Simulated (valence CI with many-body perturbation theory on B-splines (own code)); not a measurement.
**Energy levels of Fm69+**

Computed by relativistic CI+MBPT: three valence electrons over a frozen Dirac-Fock core [Ar] 3d10, radial functions for each j: 11 s, 11 p, 10 d, 8 f, 5 g, 2 h, with the one-electron correlation potential Σ1, the two-electron term Σ2, the three-electron term Σ3, Breit, model QED; selected CI, second order for the rest, scaled by the run's own slope (own B-spline code, finite nucleus).

The last digits are not significant, and no measured levels were compared; by estimate large intervals hold to a few tenths of a per cent, small ones and those within an open d or f shell to about a per cent.

Levels 91 to 135 of 181, with energies above the lowest level, (4s^2 4p1/2) J=1/2. "Leading %" is the weight of the configuration and term that name the level; weights of strongly mixed levels are sums over their largest components and can fall short. In the jj column 3d3/2^4 stands for four electrons in 3d with j = 3/2. Lifetimes count E1, E2, E3, M1 and M2 decay at the calculated energies, and are blank where another channel may lead or the interval is too uncertain; long ones can be off by a factor of two.

| No. | Configuration | Term | J | E (Ry) | Leading % | Second component | Lifetime | Leading jj |
| --- | --- | --- | --- | --- | --- | --- | --- | --- |
| 91 | 4s.4p.4f | 2F | 5/2 | 133.29 | 42 | 34 % 4s.4p.4f 2D | 459 fs | 4s 4p3/2 4f7/2 (83 %) |
| 92 | 4s.4p.4f | 2D | 3/2 | 133.90 | 79 | 10 % 4s.4p.4f 4D | 786 fs | 4s 4p3/2 4f7/2 (90 %) |
| 93 | 4p.4d2 | 4G° | 5/2 | 134.08 | 50 | 37 % 4p.4d2 2F° | 309 fs | 4p1/2 4d3/2^2 (99 %) |
| 94 | 4s.4p.4f | 2F | 7/2 | 134.44 | 53 | 18 % 4s.4p.4f 2G | 108 fs | 4s 4p3/2 4f7/2 (87 %) |
| 95 | 4s.4p.4f | 2G | 9/2 | 134.50 | 78 | 15 % 4s.4p.4f 4G | 110 fs | 4s 4p3/2 4f7/2 (97 %) |
| 96 | 4s.4p.4f | 2D | 5/2 | 134.87 | 71 | 9 % 4s.4p.4f 4D | 99.7 fs | 4s 4p3/2 4f7/2 (95 %) |
| 97 | 4p.4d2 | 2P° | 1/2 | 136.12 | 48 | 37 % 4p.4d2 4D° | 107 fs | 4p1/2 4d3/2^2 (99 %) |
| 98 | 4p.4d2 | 2D° | 3/2 | 136.48 | 42 | 33 % 4p.4d2 4F° | 53.4 fs | 4p1/2 4d3/2^2 (99 %) |
| 99 | 4p3 | 2P° | 3/2 | 136.92 | 50 | 28 % 4p3 2D° | 46.4 fs | 4p3/2^3 (98 %) |
| 100 | 4s.4d2 | 4F | 9/2 | 137.36 | 63 | 29 % 4s.4d2 2G | 318 fs | 4s 4d5/2^2 (91 %) |
| 101 | 4s.4d2 | 2D | 5/2 | 137.86 | 51 | 37 % 4s.4d2 4P | 324 fs | 4s 4d5/2^2 (94 %) |
| 102 | 4s.4d2 | 2P | 3/2 | 138.61 | 45 | 41 % 4s.4d2 2D | 323 fs | 4s 4d5/2^2 (95 %) |
| 103 | 4s.4d2 | 2F | 7/2 | 138.69 | 59 | 20 % 4s.4d2 2G | 272 fs | 4s 4d5/2^2 (90 %) |
| 104 | 4s.4d2 | 2S | 1/2 | 139.09 | 63 | 19 % 4s.4d2 4P | 347 fs | 4s 4d5/2^2 (98 %) |
| 105 | 4p.4d2 | 4G° | 7/2 | 141.60 | 46 | 13 % 4p.4d2 2G° | 682 fs | 4p1/2 4d3/2 4d5/2 (88 %) |
| 106 | 4p.4d2 | 2H° | 9/2 | 141.79 | 44 | 23 % 4p.4d2 2G° | 809 fs | 4p1/2 4d3/2 4d5/2 (75 %) |
| 107 | 4p.4d2 | 2D° | 5/2 | 141.81 | 22 | 19 % 4p.4d2 4F° | 554 fs | 4p1/2 4d3/2 4d5/2 (91 %) |
| 108 | 4p.4d2 | 4D° | 3/2 | 142.14 | 39 | 19 % 4p.4d2 2D° | 644 fs | 4p1/2 4d3/2 4d5/2 (95 %) |
| 109 | 4p.4d2 | 4P° | 1/2 | 142.35 | 50 | 28 % 4p.4d2 4D° | 697 fs | 4p1/2 4d3/2 4d5/2 (100 %) |
| 110 | 4p.4d2 | 2F° | 7/2 | 143.30 | 22 | 16 % 4p.4d2 2G° | 102 fs | 4p1/2 4d3/2 4d5/2 (59 %) |
| 111 | 4p2.4f | 2F° | 5/2 | 143.47 | 18 | 11 % 4p.4d2 4D° | 102 fs | 4p1/2 4d3/2 4d5/2 (63 %) |
| 112 | 4p2.4f | 2G° | 7/2 | 143.52 | 53 | 33 % 4p2.4f 4G° | 161 fs | 4p1/2 4p3/2 4f5/2 (88 %) |
| 113 | 4p2.4f | 4G° | 5/2 | 143.71 | 43 | 22 % 4p2.4f 2D° | 128 fs | 4p1/2 4p3/2 4f5/2 (92 %) |
| 114 | 4p2.4f | 4F° | 3/2 | 143.87 | 61 | 14 % 4p2.4f 2D° | 112 fs | 4p1/2 4p3/2 4f5/2 (86 %) |
| 115 | 4p.4d2 | 2P° | 3/2 | 144.23 | 19 | 18 % 4p.4d2 4D° | 90.6 fs | 4p1/2 4d3/2 4d5/2 (68 %) |
| 116 | 4p2.4f | 2H° | 9/2 | 144.48 | 36 | 20 % 4p2.4f 4G° | 208 fs | 4p1/2 4p3/2 4f5/2 (69 %) |
| 117 | 4p2.4f | 2F° | 5/2 | 144.54 | 34 | 10 % 4p2.4f 4F° | 115 fs | 4p1/2 4p3/2 4f5/2 (62 %) |
| 118 | 4p2.4f | 2D° | 3/2 | 144.75 | 37 | 26 % 4p2.4f 4D° | 136 fs | 4p1/2 4p3/2 4f5/2 (75 %) |
| 119 | 4p2.4f | 2P° | 1/2 | 144.84 | 62 | 34 % 4p2.4f 4D° | 174 fs | 4p1/2 4p3/2 4f5/2 (96 %) |
| 120 | 4p2.4f | 4D° | 7/2 | 145.21 | 28 | 18 % 4p2.4f 4G° | 110 fs | 4p1/2 4p3/2 4f5/2 (42 %) |
| 121 | 4p2.4f | 4F° | 9/2 | 146.00 | 50 | 33 % 4p2.4f 4G° | 141 fs | 4p1/2 4p3/2 4f7/2 (99 %) |
| 122 | 4p2.4f | 2D° | 5/2 | 146.17 | 52 | 32 % 4p2.4f 4D° | 157 fs | 4p1/2 4p3/2 4f7/2 (96 %) |
| 123 | 4p2.4f | 2H° | 11/2 | 146.27 | 63 | 33 % 4p2.4f 4G° | 211 fs | 4p1/2 4p3/2 4f7/2 (96 %) |
| 124 | 4p2.4f | 2F° | 7/2 | 146.29 | 64 | 11 % 4p2.4f 4F° | 193 fs | 4p1/2 4p3/2 4f7/2 (92 %) |
| 125 | 4p2.4f | 2G° | 7/2 | 146.30 | 31 | 26 % 4p2.4f 4D° | 130 fs | 4p1/2 4p3/2 4f7/2 (64 %) |
| 126 | 4p2.4f | 2G° | 9/2 | 146.39 | 62 | 12 % 4p2.4f 2H° | 223 fs | 4p1/2 4p3/2 4f7/2 (83 %) |
| 127 | 4p2.4f | 2P° | 3/2 | 147.06 | 50 | 34 % 4p2.4f 2D° | 201 fs | 4p1/2 4p3/2 4f7/2 (92 %) |
| 128 | 4p2.4f | 2F° | 5/2 | 147.14 | 50 | 22 % 4p2.4f 2D° | 148 fs | 4p1/2 4p3/2 4f7/2 (93 %) |
| 129 | 4s.4d.4f | 4H° | 7/2 | 148.38 | 85 | 12 % 4s.4d.4f 2G° | 111 fs | 4s 4d3/2 4f5/2 (99 %) |
| 130 | 4s.4d.4f | 4F° | 3/2 | 149.07 | 62 | 27 % 4s.4d.4f 2D° | 88.8 fs | 4s 4d3/2 4f5/2 (96 %) |
| 131 | 4s.4d.4f | 4H° | 9/2 | 149.11 | 47 | 31 % 4s.4d.4f 2H° | 89.7 fs | 4s 4d3/2 4f5/2 (93 %) |
| 132 | 4s.4d.4f | 4F° | 5/2 | 149.25 | 35 | 24 % 4s.4d.4f 2D° | 92.8 fs | 4s 4d3/2 4f5/2 (96 %) |
| 133 | 4s.4d.4f | 4G° | 5/2 | 149.94 | 62 | 23 % 4s.4d.4f 2F° | 80.9 fs | 4s 4d3/2 4f5/2 (96 %) |
| 134 | 4s.4d.4f | 4G° | 7/2 | 150.17 | 43 | 22 % 4s.4d.4f 2G° | 83.2 fs | 4s 4d3/2 4f5/2 (91 %) |
| 135 | 4p.4d2 | 4D° | 7/2 | 150.52 | 35 | 28 % 4p.4d2 2F° | 321 fs | 4p1/2 4d5/2^2 (91 %) |

Where two levels of one J and parity lie close, their mixing, g and order are uncertain.

The calculation behind this took 2.3 min of wall time on one thread of Intel Xeon Platinum 8259CL (Skylake/Cascade Lake). The host was shared, so the time is rough.
